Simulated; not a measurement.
Consider the ligand exchange at the Si–O bond: `OB(O[SiH3])O[SiH3]` + `NC[SeH]` → `NC[Se][SiH3]` + `OB(O)O[SiH3]`.

Program: an electronic-structure code. Geometries: PBE0-D4/def2-TZVP. ΔE: electronic, gas phase. CBS: MP2 limit from def2 TZ/QZ plus the TZ coupled-cluster correction, frozen cores. Functionals use def2-TZVPP. For Se outer-core shells are correlated without core-valence functions, which leaves a few kJ/mol of doubt a bond. Scalar relativity is left out up to krypton. Each species was taken in one conformer, which may not be the lowest.

Problem. Is it downhill or uphill in electronic energy at CCSD(T)/CBS, and by how much? (An estimate is asked.)

Solution. Computed: Uphill: ΔE = +5.6 kJ/mol.

Problem. What do these levels give: ωB97X-V, ωB97M-V, B2PLYP, PBE0, SCS-MP2/def2-TZVPP, CCSD/CBS(def2)? (Best estimate.)

Solution. The calculation gave: ωB97X-V 7.4, ωB97M-V 5.9, B2PLYP 10.1, PBE0 -3.4, SCS-MP2/def2-TZVPP 9.4, CCSD/CBS(def2) 9.0 kJ/mol.

Largest T1 diagnostic among the species: 0.012.

In def2-TZVPP, CCSD(T) changes the Hartree–Fock value by −18.8 kJ/mol (the triples alone add −3.5 kJ/mol) and MP2 changes it by −23.3 kJ/mol.

Wall times of runs on species here: PBE0-D4/def2-TZVP vibrational analysis (3 runs), 1.9 to 2.8 min each. They ran on 2 to 4 threads of Arm Neoverse V1 or Arm Neoverse V2. Shared hosts; development build.
